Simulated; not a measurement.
Isoelectronic series with 5 electrons, each ion in its NIST ground configuration. All-electron calculation, Dirac Kohn-Sham, PBE, spin-unpolarised, spherical densities, finite nucleus; open shells fill j = l - 1/2 first; Fermi nuclear charge, rms radius of each element as measured or else 0.836 A^(1/3) + 0.57 fm. Program: a radial shooting solver on a logarithmic mesh with Libxc functionals. Total energies (hartree) and orbital eigenvalues (eV) (* marks an orbital that is empty in some or all of the ions):

ion	configuration	E (hartree)	3p1/2*	3s1/2*	2p3/2*	2p1/2	2s1/2
Hf67+	[He] 2s2 2p1	-7551.0284	-7510.150	-7588.144	-16198.35	-17524.30	-17767.70
Ir72+	[He] 2s2 2p1	-8767.1011	-8762.270	-8848.520	-18689.47	-20489.56	-20759.89
Pb77+	[He] 2s2 2p1	-10106.6234	-10141.16	-10236.11	-21368.50	-23777.59	-24076.68
Fr82+	[He] 2s2 2p1	-11581.7221	-11658.49	-11762.32	-24238.24	-27424.61	-27753.45
U87+	[He] 2s2 2p1	-13207.7487	-13328.81	-13441.34	-27301.66	-31476.30	-31834.83
Bk92+	[He] 2s2 2p1	-15004.9358	-15170.56	-15291.41	-30561.92	-35991.48	-36379.13
No97+	[He] 2s2 2p1	-16995.9947	-17207.34	-17333.70	-34022.54	-41046.72	-41454.57
Bh102+	[He] 2s2 2p1	-19212.6940	-19470.41	-19596.57	-37687.16	-46745.35	-47154.41

Time and hardware: 8 timed runs behind this took 0.04 s of wall time each, on one thread (processor not recorded).
